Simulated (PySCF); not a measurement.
# A thermochemical cycle for At2

PBE0 in PySCF with def2-SVP on every atom (core potentials on At), for the lowest determinant that a PBE0 search found; no spin–orbit coupling. At2, a singlet (closed shell), has De = 1.70 eV to neutral atoms, and At₂⁺, a doublet (π ↑), has De = 2.66 eV to At⁺ + At.

The adiabatic ionisation energy of At2, between the minima, is 9.02 eV.

Question: Which ionisation energy of the At atom does this level give?

Answer: IE(At) = IE(molecule) + De(ion) − De(neutral) = 9.02 + 2.66 − 1.70 = 9.98 eV; the measured value is 9.318 eV (NIST ASD).

Spin–orbit coupling is left out, which matters for elements this heavy, above all for dissociation energies. States were picked by a PBE0 search and need not be the measured ground states.
